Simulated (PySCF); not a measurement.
H$_{3}$AlO$_{3}$ (SMILES [OH][Al]([OH])[OH]), singlet, geometry from GFN2-xTB (such geometries of metal compounds can be far from the true shape). Base run: SVWN5/6-31G in PySCF.

The PySCF input:
```python
from pyscf import gto, scf, dft

mol = gto.M(
    atom='''
Al   -0.00000000   -0.00000000   -0.00000000
O    -1.08597176   -1.25217867    0.07815260
H    -1.93325027   -1.43797965   -0.30182312
O    -0.33424217    1.33110871   -0.93264447
H     0.10698534    2.14443421   -1.13414960
O     1.42021393   -0.07893003    0.85449188
H     1.82626493   -0.70645456    1.43597272
''',
    basis='6-31g',
    verbose=3,
)

mf = dft.RKS(mol)
mf.xc = 'lda,vwn'
mf.kernel()
```

Each row names what was changed in the base input (with any setting that the change needs).

| change | ΔE vs base (eV) | <S^2> | SCF cycles | outcome |
|---|---|---|---|---|
| base | 0.00 | 0.000 | 9 | converged |
| charge = 0; multiplicity = 5; reference = restricted open-shell | - | - | 50 | not converged |
| charge = 1; multiplicity = 2; reference = restricted open-shell | - | - | 50 | not converged |
| charge = 0; multiplicity = 5 | ___ | ___ | 13 | converged |
| reference = unrestricted | 0.00 | 0.000 | 9 | converged |
| charge = 1; multiplicity = 2 | - | - | 50 | not converged |
| charge = 0; multiplicity = 3; reference = restricted open-shell | - | - | 50 | not converged |
| charge = 0; multiplicity = 3 | - | - | 50 | not converged |
| charge = -1; multiplicity = 2 | 1.31 | 0.751 | 10 | converged |
| charge = 1; multiplicity = 4 | 17.22 | 3.754 | 11 | converged |
| charge = 2; multiplicity = 1 | - | - | 50 | not converged |

Task: Some entries are withheld; supply them.

Result: 
- charge = 0; multiplicity = 5, ΔE vs base (eV): 13.14
- charge = 0; multiplicity = 5, <S^2>: 6.002

Open shells are given as the SCF converged; they aren't shown to be the lowest states, and a large step between rows can be another state.

All states are at the same geometry, so the differences are vertical. Another spin state of an ion may lie lower. Anions depend strongly on diffuse functions, and one that lies above the neutral species isn't bound at this level. A row whose <S^2> is well above S(S+1) is a mixture of spin states.
